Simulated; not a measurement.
Reaction (ligand exchange at a Ge–C bond): `B[CH2][GeH2][Cl]` + `OC(F)(F)F` → `FC(F)(F)[O][GeH2][Cl]` + `BC`

Calculated with an electronic-structure code (gas phase, PBE0-D4/def2-TZVP geometries, no zero-point term in ΔE). CCSD(T)/CBS adds triple-zeta CCSD(T) − MP2 to the extrapolated MP2 energy (def2 sets, frozen cores). This one scheme is used for every species. DFT in def2-TZVPP. B3LYP here is the variant with VWN-RPA as its local correlation; programs differ in this. For Ge outer-core shells are correlated without core-valence functions, which leaves a few kJ/mol of doubt a bond. Scalar relativity is left out up to krypton. Each species was taken in one conformer, which may not be the lowest.

`B[CH2][GeH2][Cl]`:

```xyz
10

B     0.104    1.455    0.729
C     0.076   -0.075    0.830
Ge   -0.112   -0.765   -1.007
Cl   -0.158   -2.917   -0.831
H    -0.914    2.087    0.751
H     1.137    2.036    0.554
H     1.001   -0.541    1.178
H    -0.790   -0.498    1.346
H     1.094   -0.427   -1.891
H    -1.438   -0.354   -1.660
```

`OC(F)(F)F`:

Cartesian coordinates in Å:
```
O 0.539 -0.929 -0.189
C 0.042 0.285 0.086
F -0.581 0.829 -0.969
F 1.037 1.075 0.440
F -0.854 0.253 1.082
H -0.182 -1.513 -0.450
```

`FC(F)(F)[O][GeH2][Cl]`:

Cartesian coordinates in Å:
```
F 0.801 -0.342 -1.546
C -0.499 -0.422 -1.199
F -1.008 -1.496 -1.796
F -1.102 0.652 -1.715
O -0.668 -0.509 0.115
Ge 0.437 0.222 1.335
Cl 0.473 2.331 1.029
H -0.278 -0.102 2.641
H 1.843 -0.333 1.136
```

`BC`:

Cartesian coordinates in Å:
```
B -0.161 0.134 -0.854
C 0.165 -0.035 0.650
H -1.147 0.715 -1.209
H 0.530 -0.370 -1.694
H -0.246 0.735 1.305
H -0.359 -0.970 0.921
H 1.218 -0.210 0.881
```

CCSD(T)/CBS gives -22.9 kJ/mol.

Q: Another level gave -31.0 kJ/mol. Which?
A. B3LYP/def2-TZVPP
B. CCSD/def2-TZVPP
C. HF/def2-TZVPP
D. PBE0-D4/def2-TZVPP

A: A. B3LYP -31.0, PBE0-D4 -20.7, CCSD/def2-TZVPP -26.2, HF/def2-TZVPP -40.6 kJ/mol.

Largest T1 diagnostic among the species: 0.011.

In def2-TZVPP, CCSD(T) changes the Hartree–Fock value by +15.7 kJ/mol (the triples alone add +1.3 kJ/mol) and MP2 changes it by +18.0 kJ/mol.

CCSD(T)/CBS has its own doubt, a few kJ/mol and more with outer-core shells, so smaller differences from it don't rank the levels.

Wall times of runs on species here (6 to 10 atoms): PBE0-D4/def2-TZVPP single point (4 runs), 1.3 to 3.6 s each on 2 to 4 threads, plus one NVIDIA H100 GPU for one of the runs; CCSD(T)/def2-TZVPP single point (4 runs), 4.8 s to 2.6 min each on 2 to 4 threads, plus one NVIDIA H100 GPU for one of the runs; PBE0-D4/def2-TZVP relaxation (4 runs), 12 to 55 s each on 2 to 4 threads, plus one NVIDIA H100 GPU for one of the runs; PBE0-D4/def2-TZVP vibrational analysis (3 runs), 38 s to 11 min each on 2 to 4 threads. They ran on AMD EPYC 7R13 or Arm Neoverse V1 (where recorded). Some hosts and some GPUs were shared with other jobs. The program was a development build.
